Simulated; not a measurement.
Values are calculated unless marked as measured or tabulated.
All-electron atom: the carbon ion C4+ in 1s1 2p1 (not the ground configuration). Code: a radial shooting solver on a logarithmic mesh with Libxc functionals. Model: scalar-relativistic Kohn-Sham, LDA (Slater exchange, Perdew-Wang correlation), spin-polarised, spherical densities, finite nucleus; open shells are filled with parallel spins first; Fermi nuclear charge, rms radius 2.4702 fm.

Unscreened Slater integrals over Kohn-Sham orbitals (eV). They are taken over the spin-up orbitals.

| integral | value |
|---|---|
| F0(2p,2p) | 25.606 |
| F2(2p,2p) | 12.249 |
| F0(2p,1s) | 34.744 |
| G1(2p,1s) | 6.0904 |
| F0(1s,1s) | 100.41 |

Derived for the open shells (J is the average intra-shell exchange parameter used in DFT+U). 2p: J = F2/5 = 2.450 eV.

Timing: the calculation behind this took 0.04 s on one thread (processor not recorded).
